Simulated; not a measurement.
A set of 12 reactions (ligand exchange), with CCSD(T)/CBS values in kJ/mol:

```csv
reaction,ΔE
`CC[Te][SiH3]` + `OCS` → `OCS[SiH3]` + `CC[TeH]`,-0.5
`BC(=C)[NH][GeH3]` + `[CH2]1[NH][AlH]1` → `B[N]1[CH2][AlH]1` + `C=C[NH][GeH3]`,-111.8
`BB(C)Cl` + `BN` → `BNB` + `CBCl`,-116.5
`[F][Sn]([F])([F])[F]` + `CNC` → `C[N](C)[Sn]([F])([F])[F]` + H–F,15.0
`CCB[SeH]` + `C=N` → `C=NB[SeH]` + `CC`,-81.6
`FB(Cl)O[SiH3]` + NH₃ → `NB(F)Cl` + `O[SiH3]`,14.1
`C=C[Si](N)(O)O` + `O[SiH3]` → `C=C[Si](O)(O)O[SiH3]` + NH₃,-69.3
`O=C=[N][Hf]([F])([F])[F]` + HCl → `[F][Hf]([F])([F])[Cl]` + `N=C=O`,-24.2
`F[B](F)[AlH2]` + `C/N=C/[SeH]` → `C/N=C\[Se][AlH2]` + `FBF`,-159.4
`C[SiH](O)C(N)=O` + PH₃ → `C[SiH](O)P` + `NC=O`,-23.3
`[F][Sn]([F])([F])[F]` + CH₃OH → `C[O][Sn]([F])([F])[F]` + H–F,10.7
`[SiH3][O][Al]([O][SiH3])[O][SiH3]` + `[NH2][GaH][SiH3]` → `[SiH3][NH][GaH][SiH3]` + `[OH][Al]([O][SiH3])[O][SiH3]`,53.0
```

Isolated molecules relaxed with PBE0-D4/def2-TZVP; ΔE leaves out vibrations. CCSD(T)/CBS adds triple-zeta CCSD(T) − MP2 to the extrapolated MP2 energy (def2 sets, frozen cores). This one scheme is used for every species. Double bonds are as drawn, so ΔE can hold a change between cis and trans. Functionals use def2-TZVPP. B3LYP here is the variant with VWN-RPA as its local correlation; programs differ in this. Elements past krypton have def2 core potentials. For Ga, Ge, Hf, Se, Sn, Te outer-core shells are correlated without core-valence functions, which leaves a few kJ/mol of doubt a bond. Scalar relativity is left out up to krypton. One conformer a species, not always the lowest.

(1) Give the mean, mean absolute and largest difference (level minus CCSD(T)/CBS, kJ/mol) for: PBE-D4, PBE0-D4, B3LYP-D4, ωB97M-V, B2PLYP, PBE, B3LYP, HF/def2-TZVPP, SCS-MP2/def2-TZVPP, HF/def2-QZVPP, MP2/def2-QZVPP, SCS-MP2/def2-QZVPP, HF/CBS(def2), CCSD/CBS(def2). (Estimate.)

The largest T1 diagnostic in the set is 0.018, for `N=C=O` (customary mark 0.02).

CCSD(T)/CBS is a level of theory with its own doubt, and the functionals carry their triple-zeta basis error, so these figures describe this set and don't rank the functionals.

## Answers

(1) The program gave:
```csv
level,mean,mean absolute,largest
PBE-D4,0.3,7.6,-17.2
PBE0-D4,-0.1,5.5,-11.9
B3LYP-D4,-0.1,4.9,-17.5
ωB97M-V,1.1,4.7,12.0
B2PLYP,0.5,5.2,14.4
PBE,1.5,9.8,-18.6
B3LYP,1.9,8.3,22.3
HF/def2-TZVPP,3.6,10.3,30.9
SCS-MP2/def2-TZVPP,-0.4,2.5,-7.7
HF/def2-QZVPP,4.2,11.3,35.1
MP2/def2-QZVPP,-2.7,3.4,-10.4
SCS-MP2/def2-QZVPP,-0.5,2.6,-7.0
HF/CBS(def2),4.3,11.5,35.6
CCSD/CBS(def2),0.8,1.6,3.4
```

Wall-clock times of runs on species here (2 to 16 atoms): PBE-D4/def2-TZVPP single point (44 runs), 0.2 to 13 s each on 2 to 8 threads, plus one NVIDIA H100 GPU for 6 of the runs; B97M-V/def2-TZVPP single point (35 runs), 0.45 to 18 s each on 2 to 8 threads, plus one NVIDIA H100 GPU for 2 of the runs; CCSD(T)/def2-QZVPP single point (11 runs), 0.75 s to 4.8 min each on 2 threads, plus one NVIDIA H100 GPU for one of the runs; PBE0-D4/def2-TZVP vibrational analysis (35 runs), 1.2 s to 5.2 min each on 2 to 8 threads, plus one NVIDIA H100 GPU for 2 of the runs. They ran on various AMD EPYC, Arm Neoverse and Intel Xeon processors (where recorded). Some hosts and some GPUs were shared, so the times are rough. The program was a development build.
